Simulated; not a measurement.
**Worked example: C2H2F2Si + SiH(CH2)(OH)2 → SiH(CC)F2 + SiH(CH3)(OH)2**

Gas-phase species: C2H2F2Si `C#C[SiH](F)F`, singlet; SiH(CH2)(OH)2, doublet; SiH(CC)F2, doublet; SiH(CH3)(OH)2, singlet. A radical takes H: the energy is the difference in strength between two C–H bonds in different surroundings.

Shapes, held fixed at every level: PBE0-D4/def2-TZVP. Flexible molecules stand in one conformer, not always the lowest. Programs: an electronic-structure code. The zero-point and thermal change to 298 K, harmonic and unscaled (PBE0-D4/def2-TZVP), is +4.6 kJ/mol.

At B2PLYP/def2-TZVPP; 1 Eh = 2625.50 kJ/mol:

| species | energy (Eh) |
| --- | --- |
| C2H2F2Si | -566.518588 |
| SiH(CH2)(OH)2 | -480.946706 |
| SiH(CC)F2 | -565.797927 |
| SiH(CH3)(OH)2 | -481.615235 |

Task: Work out ΔH(298 K) of the reaction at this level.

Result: 
1. Products less reactants: (-565.797927) + (-481.615235) − [(-566.518588) + (-480.946706)] = 0.052132 Eh = +136.9 kJ/mol.
2. With the thermal change: +136.9 + (+4.6) = +141.5 kJ/mol.

Other levels give +112.4 (HF/def2-TZVPP) to +141.6 kJ/mol (wB97M-V/def2-TZVPP). No measured value is set beside it here. Spin contamination: SiH(CC)F2 (⟨S²⟩ up to 1.18). Open shells run unrestricted.

Cost: 32 timed runs behind this (inputs of 6 to 10 atoms) needed 1.9 s to 2.6 min of wall time each (median 7 s), on 2 to 4 threads of AMD EPYC 7R43 (where recorded). Some hosts were shared, and the program was a development build.
